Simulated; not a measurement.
The cluster BeC₄. The state is a singlet with charge 0. Geometry relaxed at PBE0-D4/def2-TZVP.

```xyz
5

Be   -0.2654   -0.8149    0.3474
C     1.4702   -0.6589    0.1256
C    -0.4819    0.7991   -0.2723
C    -1.5884    0.2962    0.0290
C     0.8654    0.3785   -0.2298
```

The structure comes from a short search, and lower isomers may exist.

(1) Estimate the harmonic wavenumbers at RKS PBE0-D4/def2-TZVP (unscaled). Is this a minimum?

Answers

(1) 311, 398, 515, 668, 694, 803, 1105, 1874, 1974 cm⁻¹. Yes, no mode is imaginary beyond noise. Zero-point energy 49.9 kJ/mol. Run time 26 s (4 threads of Arm Neoverse V1 on a shared host).
